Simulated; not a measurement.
CH₅FO₂Si, SMILES `O[SiH2]OCF`. The species carries charge 0 and has multiplicity 1. Geometry: relaxed with PBE0-D4/def2-TZVP. It is one conformer, not always the lowest.

```xyz
10

O     0.133   -1.774    0.808
Si   -0.947   -0.609    0.398
O    -0.216    0.859    0.191
C     0.819    1.123   -0.672
F     0.395    1.024   -1.977
H     0.516   -1.747    1.686
H    -1.926   -0.352    1.478
H    -1.569   -1.086   -0.852
H     1.644    0.411   -0.551
H     1.152    2.150   -0.510
```

Question: What is the dipole moment at B3LYP/def2-TZVPP? (Best estimate.)

Answer: The calculation gave: 2.47 D, with components (1.12, -0.02, 2.20) D in this frame, pointing from negative to positive charge.

Question: And with PBE, r2SCAN, ωB97M-V? (Best estimate.)

Answer: Computed: PBE 2.37 D, r2SCAN 2.45 D, ωB97M-V 2.48 D.

Question: Give the Mulliken charges with B3LYP, PBE, ωB97M-V in def2-TZVPP. (Best estimate.)

Answer: The calculation gave: 
```tsv
atom	B3LYP	PBE	ωB97M-V
O1	-0.39	-0.35	-0.38
Si2	0.59	0.49	0.50
O3	-0.36	-0.29	-0.35
C4	0.18	0.13	0.14
F5	-0.24	-0.20	-0.23
H6	0.19	0.19	0.18
H7	-0.09	-0.08	-0.04
H8	-0.07	-0.07	-0.03
H9	0.09	0.08	0.10
H10	0.11	0.10	0.11
```

B3LYP here is the variant with VWN-RPA as its local correlation; programs differ in this.

Wall-clock times of runs on this molecule (10 atoms): PBE0-D4/def2-TZVPP single point, 3.9 s; wB97M-V/def2-TZVPP single point, 15 s; PBE0-D4/def2-TZVP relaxation, 2.8 min. They ran on 4 threads of Arm Neoverse N1. The hosts were shared with other jobs. The program was a development build.
